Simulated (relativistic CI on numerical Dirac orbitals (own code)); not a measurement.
# Mt¹³⁺: q coefficients and field-shift factors

Method of calculation: Dirac-Coulomb-Breit CI, orbitals from a KLI potential per configuration, derivatives by finite differences, unscaled Slater integrals, QED left out (own radial code, finite nucleus).

Configuration list (outside the closed core [Xe] 4f14 5d10): 5f10.6s2.6p6, 5f12.6s2.6p4, 5f12.6p6, 5f11.6s.6p6, 5f12.6s.6p5, 5f11.6p6.7s, 5f10.6p6.7s2. Levels of other configurations are missing.

With x = (α/α₀)² − 1 an excitation energy changes as ω = ω₀ + qx; K = 2q/ω₀ is the relative enhancement. Terms are leading LS components, so labels can repeat. The field-shift factor is F = δν/δ⟨r²⟩ for the transition from the lowest level.

Lowest level 5f12.6s2.6p4 5I_8.

```
            Level  ω₀ (cm⁻¹)  q (cm⁻¹)  F (GHz/fm²)
5f12.6s2.6p4 3I_7     4396.4    -58.33         3.65
5f12.6s2.6p4 3H_6     5128.4     -2456         3.39
5f12.6s2.6p4 3F_4     9147.8      1448       -0.352
5f12.6s2.6p4 3H_6     9817.6      3232        -2.46
5f12.6s2.6p4 3G_5    14317.0      2725       -0.971
5f12.6s2.6p4 3D_3    15744.4      1576        0.556
5f12.6s2.6p4 3F_4    17379.8      3381        -1.23
5f12.6s2.6p4 3G_5    19582.9      3355          3.2
5f12.6s2.6p4 3F_2    21100.7      3831       -0.487
5f12.6s2.6p4 3F_4    28859.6      3723       -0.531
5f12.6s2.6p4 3D_2    29482.2      2554         1.13
5f12.6s2.6p4 3P_0    32938.6      6050         5.07
5f12.6s2.6p4 3D_3    35791.2      4782         4.24
5f12.6s2.6p4 3P_1    36950.4      3735         5.74
5f12.6s2.6p4 3H_6    39338.4     10140        -10.6
5f12.6s2.6p4 3H_5    43128.6     33900           21
5f12.6s2.6p4 5I_7    46316.9     34500         21.3
5f12.6s2.6p4 3F_4    46541.2      8787        -8.27
5f12.6s2.6p4 5H_6    47288.3     30610         19.6
5f12.6s2.6p4 3G_3    47935.4     36260         18.7
5f12.6s2.6p4 5G_4    48966.1     35210         21.7
5f12.6s2.6p4 1D_2    53397.3     31100         14.9
5f12.6s2.6p4 3H_5    53930.6     32580         22.5
```

At this charge energies of transitions that change n are usually good to better than 1 %, and those within a shell (Δn = 0) to a few per cent. Terms inside the open d or f shell come out 10 to 20 % too wide with unscaled integrals. Levels and lines within the n = 5 or 6 shells can be off by up to 10 % or somewhat more, and those that change n by about 2 %, since core polarisation is missing. The computed lowest level isn't the tabulated ground level, which NIST ASD gives as 5f10 5I8.

**Question.** Which transition from the lowest level has the largest |K|?

**Answer.** 5f12.6s2.6p4 3H_5 at 43128.6 cm⁻¹, K = 1.57.
